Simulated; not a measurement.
Someone proposes this structure and relaxes it. Cl2HGa–GaHCl2, with both hydrogens terminal rather than bridging (intended: bonds 4 Cl–Ga, 1 Ga–Ga, 2 Ga–H), torsions set: Cl4-Ga1-Ga2-Cl7 = 120 deg.

```xyz
8

Ga     1.3706    -0.4354    -0.0101
Ga    -1.3906     0.4072     0.0039
H     -0.9403    -1.0604    -0.4020
Cl     2.2297     0.0415     1.8124
Cl     2.2474     0.0290    -1.8281
H      0.1887    -1.4870    -0.0180
Cl    -1.7025     1.7809    -1.5117
Cl    -2.0030     0.7239     1.9535
```
Charge 0, spin multiplicity 1.

Describe the outcome of relaxing it with PBE0/def2-TZVP, restricted.

After 46 energy evaluations the energy has fallen by 47.1 kcal/mol and it ends as separated Cl2GaH + Cl2GaH (closest contact H3···Cl5 11.9 Å), SMILES [Cl][GaH][Cl].[Cl][GaH][Cl]. Against the intended bonding: No longer counted as bonds: Ga1–Ga2 (2.89 → 13.73 Å). The end point (C1): no bound minimum reached, the pieces drift apart.

Final geometry:
```xyz
8

Ga     6.2572    -2.7328     1.1668
Ga    -6.2397     2.4106    -1.2409
H     -5.9031     1.1980    -2.1377
Cl     7.3087    -1.4603     2.5104
Cl     5.4897    -1.7810    -0.5759
H      6.0640    -4.2420     1.4365
Cl    -7.1067     4.1939    -2.0147
Cl    -5.8700     2.4134     0.8554
```

Another start of this set ends 23.0 kcal/mol lower at this level (bonds 6 Cl–Ga, 2 Ga–H; C2v). Distances between the pieces and their soft modes are only loosely converged. Bonds are judged by distance (1.2 times the sum of covalent radii, 1.32 for bridging hydrogen, 1.5 where pieces are held stiffly; atoms across a flat four-ring of two O, N, S or halogen bridges, and doubly bridged s-block atoms, are not joined).
